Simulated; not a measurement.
The numbers below are computed, except where a source is named.
All-electron atom: Th LVI in [Ar] 3d10 4s2 4p5.

Level of theory: scalar-relativistic Kohn-Sham, SCAN, spin-polarised, spherical densities, finite nucleus; open shells are filled with parallel spins first (spin-orbit coupling, left out, can overturn this in heavy ions); meta-GGA in the generalised Kohn-Sham scheme; Fermi nuclear charge, rms radius 5.7848 fm (a radial shooting solver on a logarithmic mesh with Libxc functionals).

Energy parts (hartree):
total: -24084.0313
kinetic: 28412.6164
electron-nucleus: -56488.9632
Hartree: 4324.0574
exchange-correlation: -331.7420

Orbitals (lengths in bohr, moments of r in powers of bohr; r(90%) holds 90 % of the orbital's charge):
orbital  occ.  eigenvalue (hartree)      <r^2>  r(90%)      <r>
1s up       1             -4156.527  0.0002786  0.0261  0.01410
1s down     1             -4156.475  0.0002786  0.0261  0.01410
2s up       1             -863.4184   0.004160  0.0923  0.05914
2s down     1             -863.3844   0.004160  0.0923  0.05914
2p up       3             -741.2004   0.003676  0.0895  0.05478
2p down     3             -741.1496   0.003676  0.0895  0.05478
3s up       1             -296.2558    0.02590   0.220   0.1505
3s down     1             -296.2175    0.02590   0.220   0.1505
3p up       3             -261.6431    0.02726   0.229   0.1534
3p down     3             -261.5953    0.02726   0.229   0.1534
3d up       5             -231.6265    0.02240   0.214   0.1388
3d down     5             -231.5682    0.02240   0.214   0.1388
4s up       1             -141.4855     0.1015   0.425   0.3005
4s down     1             -141.2231     0.1016   0.425   0.3005
4p up       3             -128.5735     0.1107   0.445   0.3127
4p down     2             -128.3139     0.1107   0.446   0.3128

The highest occupied level is 4p down at -3491.6 eV. The spin density at the nucleus is 35.76 e/bohr^3 (1s -23.08, 2s 15.43, 3s 50.10, 4s -6.69). The density falls to 0.001 e/bohr^3 at r = 0.81 bohr.

Time and hardware: the run behind this took 0.23 s on one thread (processor not recorded).
